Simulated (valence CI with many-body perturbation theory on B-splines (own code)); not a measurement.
Level structure of At LXXX

Calculated by configuration interaction combined with many-body perturbation theory (CI+MBPT): four valence electrons over a frozen Dirac-Fock core [He], a basis of 11 s, 11 p, 10 d, 8 f, 5 g, 2 h functions for each j, with the one-electron correlation potential Σ1, the two-electron term Σ2, the three-electron term Σ3, Breit, model QED; selected CI, second order for the rest, scaled by the run's own slope (own B-spline code, finite nucleus).

The last digits are not significant, and no measured levels were compared; by estimate large intervals hold to a few tenths of a per cent, small ones and those within an open d or f shell to about a per cent. Among the levels kept, up to 1100 cm⁻¹ of a level comes from second order outside the variational space, and about a tenth of that is noise between levels of different J, which matters for small intervals.

Levels 136 to 180 of 184, with energies above the lowest level, (2s^2 2p1/2^2) J=0. "Leading %" is the weight of the configuration and term that name the level; weights of strongly mixed levels are sums over their largest components and can fall short. In the jj column 3d3/2^4 stands for four electrons in 3d with j = 3/2. Lifetimes count E1, E2, E3, M1 and M2 decay at the calculated energies, and are blank where another channel may lead or the interval is too uncertain; long ones can be off by a factor of two.

```csv
No.,Configuration,Term,J,E (Ry),Leading %,Lifetime,g,Leading jj
136,2s2 2p 4p,3P,0,1440.8,67,5.02 fs,,2s^2 2p1/2 4p1/2 (100 %)
137,2s 2p2 4s,5P,1,1461.7,36,3.31 fs,1.943,2s 2p1/2^2 4s (92 %)
138,2s 2p2 4s,3P,0,1462.9,68,2.98 fs,,2s 2p1/2^2 4s (100 %)
139,2s2 2p 4p,3D,2,1464.6,50,9.22 fs,1.141,2s^2 2p1/2 4p3/2 (100 %)
140,2s2 2p 4p,3P,1,1464.7,46,8.15 fs,1.544,2s^2 2p1/2 4p3/2 (92 %)
141,2s 2p2 4p,3P°,1,1465.4,32,1.10 fs,1.291,2s 2p1/2^2 4p1/2 (95 %)
142,2s 2p2 4p,3P°,0,1465.4,54,4.88 fs,,2s 2p1/2^2 4p1/2 (100 %)
143,2s2 2p 4d,3F°,2,1466.8,75,2.40 fs,0.739,2s^2 2p1/2 4d3/2 (100 %)
144,2s2 2p 4d,3D°,1,1467.7,48,734 as,0.861,2s^2 2p1/2 4d3/2 (95 %)
145,2s2 2p 4d,3P°,2,1473.5,48,833 as,1.288,2s^2 2p1/2 4d5/2 (100 %)
146,2s2 2p 4d,3F°,3,1473.6,45,824 as,1.091,2s^2 2p1/2 4d5/2 (100 %)
147,2s2 2p 4f,3G,3,1474.8,73,1.64 fs,0.804,2s^2 2p1/2 4f5/2 (100 %)
148,2s2 2p 4f,3F,2,1474.9,44,1.61 fs,0.887,2s^2 2p1/2 4f5/2 (100 %)
149,2s2 2p 4f,3G,4,1477.8,42,1.69 fs,1.065,2s^2 2p1/2 4f7/2 (100 %)
150,2s2 2p 4f,3D,3,1477.8,54,1.68 fs,1.199,2s^2 2p1/2 4f7/2 (100 %)
151,2s 2p2 4p,3P°,2,1490.4,38,9.16 fs,1.487,2s 2p1/2^2 4p3/2 (100 %)
152,2s 2p2 4p,3D°,1,1490.6,29,1.73 fs,1.156,2s 2p1/2^2 4p3/2 (100 %)
153,2s 2p2 4d,3D,1,1492.7,48,2.47 fs,0.489,2s 2p1/2^2 4d3/2 (100 %)
154,2s 2p2 4d,3D,2,1492.9,30,2.36 fs,1.093,2s 2p1/2^2 4d3/2 (100 %)
155,2s 2p2 3s,5P,3,1496.7,64,4.19 fs,1.501,2s 2p3/2^2 3s (100 %)
156,2s 2p2 4d,3D,3,1499.3,39,824 as,1.321,2s 2p1/2^2 4d5/2 (100 %)
157,2s 2p2 3s,3P,2,1499.3,56,1.63 fs,1.330,2s 2p3/2^2 3s (100 %)
158,2s 2p2 4d,3D,2,1499.8,26,827 as,1.050,2s 2p1/2^2 4d5/2 (100 %)
159,2s 2p2 4f,3F°,3,1500.5,29,1.65 fs,1.036,2s 2p1/2^2 4f5/2 (100 %)
160,2s 2p2 4f,3F°,2,1500.6,46,1.66 fs,0.657,2s 2p1/2^2 4f5/2 (100 %)
161,2s 2p2 4f,3F°,4,1503.5,40,1.70 fs,1.238,2s 2p1/2^2 4f7/2 (100 %)
162,2s 2p2 4f,3F°,3,1503.6,27,1.71 fs,1.025,2s 2p1/2^2 4f7/2 (100 %)
163,2s 2p2 3s,3S,1,1506.8,67,2.29 fs,1.941,2s 2p3/2^2 3s (100 %)
164,2s 2p2 3p,3P°,2,1507.2,26,2.80 fs,1.537,2s 2p3/2^2 3p1/2 (100 %)
165,2s 2p2 3p,3D°,3,1507.3,41,1.16 fs,1.280,2s 2p3/2^2 3p1/2 (100 %)
166,2s 2p2 3s,1P,1,1507.5,40,1.36 fs,0.952,2s 2p3/2^2 3s (100 %)
167,2s 2p2 3s,3P,2,1508.0,61,3.80 fs,1.342,2s 2p3/2^2 3s (100 %)
168,2s 2p2 3s,1S,0,1510.0,67,2.89 fs,,2s 2p3/2^2 3s (100 %)
169,2s 2p2 3p,3P°,1,1516.9,33,1.07 fs,1.287,2s 2p3/2^2 3p1/2 (99 %)
170,2s 2p2 3p,3P°,1,1517.0,50,1.12 fs,1.275,2s 2p3/2^2 3p1/2 (100 %)
171,2s 2p2 3p,3P°,0,1517.0,79,22.5 fs,,2s 2p3/2^2 3p1/2 (100 %)
172,2s 2p2 3p,3D°,2,1517.0,32,1.70 fs,1.028,2s 2p3/2^2 3p1/2 (99 %)
173,2p3 3s,5S°,2,1529.0,55,4.78 fs,1.564,2p1/2 2p3/2^2 3s (100 %)
174,2p3 3s,3S°,1,1530.1,55,1.52 fs,1.284,2p1/2 2p3/2^2 3s (99 %)
175,2p3 3s,3D°,3,1530.7,100,4.07 fs,1.285,2p1/2 2p3/2^2 3s (100 %)
176,2p3 3s,1D°,2,1531.6,66,1.64 fs,1.005,2p1/2 2p3/2^2 3s (100 %)
177,2p3 3s,3P°,0,1536.2,100,3.05 fs,,2p1/2 2p3/2^2 3s (100 %)
178,2p3 3s,3P°,1,1536.4,66,2.40 fs,1.286,2p1/2 2p3/2^2 3s (99 %)
179,2p3 3p,5P,1,1536.5,46,673 as,1.621,2p1/2 2p3/2^2 3p1/2 (100 %)
180,2p3 3p,3F,2,1537.1,34,674 as,1.179,2p1/2 2p3/2^2 3p1/2 (100 %)
```

Where two levels of one J and parity lie close, their mixing, g and order are uncertain.

Run time: the calculation behind this took 1.8 min on one thread of Arm Neoverse V1. The host was shared with other jobs.
